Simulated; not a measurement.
A set of 12 reactions (ligand exchange), with CCSD(T)/CBS values in kJ/mol:

```csv
reaction,ΔE
`C[SiH](F)P` + `CNC` → `CN(C)P` + `C[SiH2]F`,35.9
`FCC[SiH3]` + `CB(O)S` → `CB(S)O[SiH3]` + `CCF`,-96.0
`[F][GeH2][SiH2][SiH3]` + CH₃NH₂ → `CN[SiH3]` + `[F][GeH2][SiH3]`,-34.5
`CB(F)[SiH2][AlH2]` + `O[SiH3]` → `[AlH2][SiH2]O[SiH3]` + `CBF`,-106.5
`N=C[SiH2][SiH2]N` + `SS` → `N[SiH2]SS` + `N=C[SiH3]`,-65.9
`CB[SiH2]SC` + H₂Te → `CB[TeH]` + `CS[SiH3]`,-96.2
`BC[SiH2]CC` + `OC[AsH2]` → `B[AsH]CO` + `CC[SiH2]C`,-6.0
`[AlH2][C@@H]1[SiH2][C@H]1[SiH3]` + `[OH][Sn][Cl]` → `[SiH3][O][Sn][Cl]` + `[AlH2][CH]1C[SiH2]1`,-97.3
`O[SiH2][AlH][SiH3]` + `OB(O)[SiH3]` → `OB([SiH3])O[SiH3]` + `O[SiH2][AlH2]`,-92.3
`C[S][Ga]([CH3])[F]` + HI → `[CH3][Ga]([F])[I]` + CH₃SH,-47.9
`O=C=[N][AlH2]` + `OC=S` → `[AlH2][O]C=S` + `N=C=O`,10.3
`C#C[SiH2]O` + H–F → `O[SiH2]F` + `C#C`,-111.1
```

Gas-phase electronic energies from the program, PBE0-D4/def2-TZVP geometries. CCSD(T)/CBS adds triple-zeta CCSD(T) − MP2 to the extrapolated MP2 energy (def2 sets, frozen cores). This one scheme is used for every species. Functionals use def2-TZVPP. B3LYP here is the variant with VWN-RPA as its local correlation; programs differ in this. def2 core potentials past Kr. For As, Ga, Ge, I, Sn, Te outer-core shells are correlated without core-valence functions, which leaves a few kJ/mol of doubt a bond. Scalar relativity is left out up to krypton. One conformer a species, not always the lowest.

Question: Give the mean, mean absolute and largest difference (level minus CCSD(T)/CBS, kJ/mol) for: PBE-D4, r2SCAN-D4, PBE0-D4, B3LYP-D4, ωB97X-V, ωB97M-V, B2PLYP, PBE, B3LYP, HF/def2-TZVPP, CCSD/def2-TZVPP, CCSD(T)/def2-TZVPP, HF/def2-QZVPP, MP2/def2-QZVPP. (Estimate.)

Answer: The calculation gave: 
| level | mean | mean absolute | largest |
| --- | --- | --- | --- |
| PBE-D4 | 11.8 | 11.8 | 28.0 |
| r2SCAN-D4 | 3.7 | 4.1 | 10.4 |
| PBE0-D4 | 8.2 | 8.3 | 18.8 |
| B3LYP-D4 | 0.0 | 2.9 | 7.7 |
| ωB97X-V | 1.2 | 2.7 | 10.6 |
| ωB97M-V | 0.0 | 3.2 | 7.3 |
| B2PLYP | -2.7 | 3.0 | -6.1 |
| PBE | 11.2 | 11.2 | 30.6 |
| B3LYP | -0.8 | 3.5 | -8.3 |
| HF/def2-TZVPP | -12.7 | 15.3 | -32.3 |
| CCSD/def2-TZVPP | -0.9 | 2.6 | -5.2 |
| CCSD(T)/def2-TZVPP | 0.7 | 1.2 | 3.2 |
| HF/def2-QZVPP | -13.9 | 16.3 | -35.0 |
| MP2/def2-QZVPP | -4.3 | 4.7 | -9.5 |

The largest T1 diagnostic in the set is 0.018, for `N=C=O` (customary mark 0.02).

CCSD(T)/CBS is a level of theory with its own doubt, and the functionals carry their triple-zeta basis error, so these figures describe this set and don't rank the functionals.

Wall times of runs on species here (2 to 16 atoms): PBE-D4/def2-TZVPP single point (48 runs), 0.2 to 4.6 s each on 2 to 4 threads; B3LYP-D4/def2-TZVPP single point (48 runs), 0.25 to 9 s each on 2 to 4 threads; B97M-V/def2-TZVPP single point (40 runs), 0.45 to 17 s each on 2 to 4 threads; CCSD(T)/def2-QZVPP single point (10 runs), 0.75 to 78 s each on 2 to 4 threads, plus one NVIDIA H100 GPU for one of the runs; MP2/def2-QZVPP single point (38 runs), 4.3 to 49 s each on 2 to 4 threads; PBE0-D4/def2-TZVP vibrational analysis (40 runs), 1.2 s to 4.3 min each on 2 to 4 threads. They ran on various AMD EPYC, Arm Neoverse and Intel Xeon processors (where recorded). Some hosts and some GPUs were shared, and the program was a development build.
